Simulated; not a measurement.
**Nudged elastic band run: CH6BNOSn**

Input file:

```yaml
crystal:
  periodic: [false, false, false]
  atoms:
    - { symbol: "N", position_ang: [-2.327588, 0.267216, -0.343676] }
    - { symbol: Sn, position_ang: [-0.558553, -0.708614, 0.037003] }
    - { symbol: B, position_ang: [0.911837, -0.034659, 1.650399] }
    - { symbol: O, position_ang: [1.824769, 0.356277, 0.748043] }
    - { symbol: C, position_ang: [1.402192, 0.179729, -0.64041] }
    - { symbol: H, position_ang: [-2.290806, 1.268997, -0.154602] }
    - { symbol: H, position_ang: [-2.648288, 0.152605, -1.306247] }
    - { symbol: H, position_ang: [-0.886208, -2.300267, -0.531037] }
    - { symbol: H, position_ang: [1.105066, 0.059263, 2.836942] }
    - { symbol: H, position_ang: [1.395426, 1.1673, -1.128088] }
    - { symbol: H, position_ang: [2.137453, -0.464948, -1.147828] }
basis:
  gaussian: { orbitals: def2-SVP }
hamiltonian:
  xc: r2scan
neb:
  order_check: false
  images: 7
  f_tol: 0.05
  max_iterations: 36
  final_atoms:
    - { symbol: "N", position_ang: [-2.11399975, 0.44122229, -0.77804057] }
    - { symbol: Sn, position_ang: [-0.54263087, -0.65548086, -0.02280373] }
    - { symbol: B, position_ang: [0.90722457, -0.05000268, 1.65795693] }
    - { symbol: O, position_ang: [1.84941117, 0.32171224, 0.7796516] }
    - { symbol: C, position_ang: [1.44344941, 0.18369016, -0.61974954] }
    - { symbol: H, position_ang: [-2.30585668, 1.2932565, -0.25012363] }
    - { symbol: H, position_ang: [-2.98200062, -0.09579199, -0.79722297] }
    - { symbol: H, position_ang: [-0.89342812, -2.24799539, -0.58177557] }
    - { symbol: H, position_ang: [1.07496075, 0.02607252, 2.85045175] }
    - { symbol: H, position_ang: [1.45069006, 1.18241347, -1.08388213] }
    - { symbol: H, position_ang: [2.17748007, -0.45619726, -1.13396315] }
  initial_path:
    images:
      - { positions_ang: [[-2.327588, 0.267216, -0.343676], [-0.558553, -0.708614, 0.037003], [0.911837, -0.034659, 1.650399], [1.824769, 0.356277, 0.748043], [1.402192, 0.179729, -0.64041], [-2.290806, 1.268997, -0.154602], [-2.648288, 0.152605, -1.306247], [-0.886208, -2.300267, -0.531037], [1.105066, 0.059263, 2.836942], [1.395426, 1.1673, -1.128088], [2.137453, -0.464948, -1.147828]] }
      - { positions_ang: [[-2.25791385, 0.32178243, -0.38151011], [-0.54240225, -0.70346088, 0.00820738], [0.86329288, 0.00206349, 1.63652014], [1.80431297, 0.45830343, 0.71796682], [1.38035046, 0.18110664, -0.63399773], [-2.25167469, 1.29036506, -0.07699182], [-2.64031542, 0.14568746, -1.3066173], [-0.81817488, -2.32491889, -0.47399813], [1.07169681, -0.06080744, 2.79656074], [1.34006251, 1.12169615, -1.18116615], [2.11606545, -0.48891844, -1.08447485]] }
      - { positions_ang: [[-2.1882397, 0.37634885, -0.41934421], [-0.52625149, -0.69830776, -0.02058824], [0.81474876, 0.03878598, 1.62264129], [1.78385693, 0.56032985, 0.68789063], [1.35850891, 0.18248428, -0.62758545], [-2.21254337, 1.31173312, 0.00061837], [-2.63234284, 0.13876991, -1.30698761], [-0.75014175, -2.34957079, -0.41695926], [1.03832762, -0.18087787, 2.75617949], [1.28469903, 1.0760923, -1.23424429], [2.09467791, -0.51288888, -1.02112171]] }
      - { positions_ang: [[-2.11856555, 0.43091528, -0.45717832], [-0.51010074, -0.69315464, -0.04938386], [0.76620463, 0.07550847, 1.60876243], [1.7634009, 0.66235628, 0.65781445], [1.33666737, 0.18386192, -0.62117318], [-2.17341206, 1.33310119, 0.07822855], [-2.62437025, 0.13185237, -1.30735791], [-0.68210863, -2.37422268, -0.35992039], [1.00495843, -0.30094831, 2.71579823], [1.22933554, 1.03048845, -1.28732244], [2.07329036, -0.53685933, -0.95776856]] }
      - { positions_ang: [[-2.0488914, 0.4854817, -0.49501243], [-0.49394998, -0.68800152, -0.07817948], [0.71766051, 0.11223096, 1.59488357], [1.74294486, 0.7643827, 0.62773827], [1.31482583, 0.18523957, -0.6147609], [-2.13428075, 1.35446925, 0.15583874], [-2.61639767, 0.12493482, -1.30772822], [-0.6140755, -2.39887457, -0.30288152], [0.97158924, -0.42101875, 2.67541698], [1.17397205, 0.98488461, -1.34040059], [2.05190281, -0.56082977, -0.89441542]] }
      - { positions_ang: [[-2.06516848, 0.47441685, -0.56576946], [-0.5061202, -0.67987136, -0.06433554], [0.76505153, 0.07167255, 1.61065191], [1.76956144, 0.65371509, 0.6657166], [1.34698172, 0.18485221, -0.61600806], [-2.17717473, 1.33916606, 0.05434815], [-2.70779841, 0.06975312, -1.18010191], [-0.68391365, -2.36115477, -0.37260504], [0.99743212, -0.30924593, 2.71917567], [1.24315155, 1.03426682, -1.27627097], [2.08329713, -0.53467164, -0.95430235]] }
      - { positions_ang: [[-2.08144557, 0.463352, -0.6365265], [-0.51829042, -0.67174119, -0.0504916], [0.81244254, 0.03111414, 1.62642025], [1.79617802, 0.54304747, 0.70369493], [1.37913762, 0.18446486, -0.61725522], [-2.22006872, 1.32386287, -0.04714245], [-2.79919915, 0.01457142, -1.05247559], [-0.75375181, -2.32343498, -0.44232855], [1.023275, -0.19747311, 2.76293437], [1.31233106, 1.08364904, -1.21214136], [2.11469144, -0.50851351, -1.01418929]] }
      - { positions_ang: [[-2.09772266, 0.45228714, -0.70728354], [-0.53046065, -0.66361103, -0.03664767], [0.85983356, -0.00944427, 1.64218859], [1.8227946, 0.43237985, 0.74167327], [1.41129351, 0.18407751, -0.61850238], [-2.2629627, 1.30855969, -0.14863304], [-2.89059989, -0.04061029, -0.92484928], [-0.82358996, -2.28571518, -0.51205206], [1.04911787, -0.0857003, 2.80669306], [1.38151056, 1.13303125, -1.14801175], [2.14608576, -0.48235539, -1.07407622]] }
      - { positions_ang: [[-2.11399975, 0.44122229, -0.77804057], [-0.54263087, -0.65548086, -0.02280373], [0.90722457, -0.05000268, 1.65795693], [1.84941117, 0.32171224, 0.7796516], [1.44344941, 0.18369016, -0.61974954], [-2.30585668, 1.2932565, -0.25012363], [-2.98200062, -0.09579199, -0.79722297], [-0.89342812, -2.24799539, -0.58177557], [1.07496075, 0.02607252, 2.85045175], [1.45069006, 1.18241347, -1.08388213], [2.17748007, -0.45619726, -1.13396315]] }
```

Command:

```bash
$ dft run input.yaml --threads 2 --pin off --max-ram 3072MiB --backend cpu --events-out ev --progress --plain --runs-dir out
```

Output, in part (warnings, iteration lines, the closing report on the highest movable image, with atoms numbered from 0):

```
NEB end point (image 0): max|allowed force component| = 9.266e-3 eV/Å (the criterion of neb.relax_end_points is 1.000e-2)
NEB end point (image 8): max|allowed force component| = 3.962e-3 eV/Å (the criterion of neb.relax_end_points is 1.000e-2)
NEB iter   1: max|band force component| = 3.669e0 eV/Å  barrier→ = 1.9421 eV  barrier← = 1.9437 eV  Δτ_max = 0.1893 Å  (275 SCF iters)
NEB iter   2: max|band force component| = 2.195e0 eV/Å  barrier→ = 0.6733 eV  barrier← = 0.6749 eV  Δτ_max = 0.2000 Å  (240 SCF iters)
NEB iter   3: max|band force component| = 1.579e0 eV/Å  barrier→ = 0.2768 eV  barrier← = 0.2784 eV  Δτ_max = 0.1973 Å  (251 SCF iters)
NEB iter   4: max|band force component| = 7.564e-1 eV/Å  barrier→ = 0.1075 eV  barrier← = 0.1091 eV  Δτ_max = 0.1965 Å  (234 SCF iters)
NEB iter   5: max|band force component| = 7.159e-1 eV/Å  barrier→ = 0.0712 eV  barrier← = 0.0728 eV  Δτ_max = 0.0843 Å  (229 SCF iters)
NEB iter   6: max|band force component| = 2.461e-1 eV/Å  barrier→ = 0.0550 eV  barrier← = 0.0566 eV  CI = image 4  Δτ_max = 0.0958 Å  (214 SCF iters)
NEB iter   7: max|band force component| = 1.124e-1 eV/Å  barrier→ = 0.0586 eV  barrier← = 0.0603 eV  CI = image 4  Δτ_max = 0.0578 Å  (211 SCF iters)
NEB iter   8: max|band force component| = 1.162e-1 eV/Å  barrier→ = 0.0567 eV  barrier← = 0.0583 eV  CI = image 4  Δτ_max = 0.0291 Å  (214 SCF iters)
NEB iter   9: max|band force component| = 7.821e-2 eV/Å  barrier→ = 0.0556 eV  barrier← = 0.0572 eV  CI = image 4  Δτ_max = 0.0291 Å  (212 SCF iters)
NEB iter  10: max|band force component| = 3.459e-2 eV/Å  barrier→ = 0.0551 eV  barrier← = 0.0567 eV  CI = image 4  Δτ_max = 0.0000 Å  (431 SCF iters)
Total energy: -11173.80630465 eV, -410.6298078178 hartree
Atom 0 at    -2.183698     0.373686    -0.515449 Å, force    -0.006945     0.005002    -0.008727 eV/Å
Atom 1 at    -0.538138    -0.674070     0.010680 Å, force    -0.001429    -0.008612    -0.000790 eV/Å
Atom 2 at     0.923315    -0.030245     1.655938 Å, force     0.027846     0.019042    -0.002346 eV/Å
Atom 3 at     1.863167     0.320161     0.766245 Å, force    -0.024118    -0.019628    -0.005355 eV/Å
Atom 4 at     1.453093     0.162291    -0.630957 Å, force    -0.006294     0.014301     0.019799 eV/Å
Atom 5 at    -2.406077     1.295401    -0.159280 Å, force    -0.001294    -0.010114    -0.005399 eV/Å
Atom 6 at    -2.893367     0.010259    -1.140707 Å, force     0.003604     0.006891     0.008651 eV/Å
Atom 7 at    -0.897738    -2.256244    -0.568115 Å, force    -0.002085    -0.001812     0.001376 eV/Å
Atom 8 at     1.097486     0.070111     2.845737 Å, force    -0.000961    -0.005945    -0.005745 eV/Å
Atom 9 at     1.460353     1.155990    -1.105926 Å, force     0.006501     0.000177    -0.004553 eV/Å
Atom 10 at     2.186904    -0.484441    -1.137666 Å, force     0.005175     0.000699     0.003090 eV/Å
Dipole moment:    -0.223124     0.046280    -0.182178 e Å
```

It converged. A vibrational analysis at the climbing image gives one clearly imaginary mode, 372i cm⁻¹: a first-order saddle point.

Final band (atoms are numbered from 1 in the order of the input):

```tsv
image	path coordinate (Å)	energy (kJ/mol)	height of N1 over the plane of its neighbours (Å)
0	0.00	0.0	0.37
1	0.13	0.2	0.35
2	0.27	1.2	0.28
3	0.40	3.9	0.14
4	0.54	5.3	-0.01
5	0.70	3.2	-0.20
6	0.86	0.4	-0.35
7	1.02	0.0	-0.38
8	1.18	-0.2	-0.38
```

Run time: 6.3 min on 2 threads of Arm Neoverse V1, on a shared host, peak memory 0.18 GiB.
